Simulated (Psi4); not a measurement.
Psi4 was given this input:
```
memory 2 GB

molecule mol {
0 1
C     0.000000    0.000000   -0.000000
F     0.761567    0.766691    0.747684
F    -0.749402   -0.756914    0.769615
F    -0.767915    0.750644   -0.757410
F     0.755750   -0.760420   -0.759889
}

set {
  basis sto-3g
  reference rhf
}

energy('scf')
print_variables()
```

### Question
Give the total energy at the level HF/STO-3G in Psi4.

### Answer
-429.5674 Eh

### Question
What is the computed nuclear repulsion energy (HF/STO-3G)?

### Answer
206.8295 Eh

### Question
Give the number of basis functions at the level HF/STO-3G.

### Answer
25

### Question
Estimate the dipole moment that HF/STO-3G returns for this input.

### Answer
0.00 D
